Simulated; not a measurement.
InCl2(CCH) (C₂HCl₂In), relaxed as a singlet with RKS r2SCAN-D4/def2-SVP, starting from the GFN2-xTB geometry. Force threshold 0.02 eV/Å.

In the def2 sets In takes a core potential; there is no spin–orbit coupling.

Start:

```xyz
6

In    1.0436    0.6593    0.0999
Cl    1.0683    2.9327   -0.1868
Cl    3.0685   -0.2889    0.6042
C    -0.7533   -0.4894   -0.0790
C    -1.7692   -1.1250   -0.1755
H    -2.6580   -1.6887   -0.2628
```

```json
{"step": "1", "energy (eV)": "-32299.6125", "largest force component (eV/Å)": "2.635", "SCF passes": "28"}
{"step": "2", "energy (eV)": "-32299.6986", "largest force component (eV/Å)": "0.249", "SCF passes": "31"}
{"step": "3", "energy (eV)": "-32299.7018", "largest force component (eV/Å)": "0.036", "SCF passes": "31"}
{"step": "4", "energy (eV)": "-32299.7018", "largest force component (eV/Å)": "0.008", "SCF passes": "24"}
```

Force components are those of the run's own axes.

End:

```xyz
6

In    1.009    0.641    0.100
Cl    1.059    2.954   -0.193
Cl    3.075   -0.311    0.607
C    -0.726   -0.470   -0.075
C    -1.756   -1.119   -0.175
H    -2.662   -1.695   -0.264
```

By distances, no bond broke or formed. The bond that changes most is In1–C4, from 2.14 to 2.07 Å (atoms count from 1).

No frequencies were taken in this run, so the end may be a saddle point.

It took 9 s on 4 threads of Arm Neoverse V2 on a shared host.
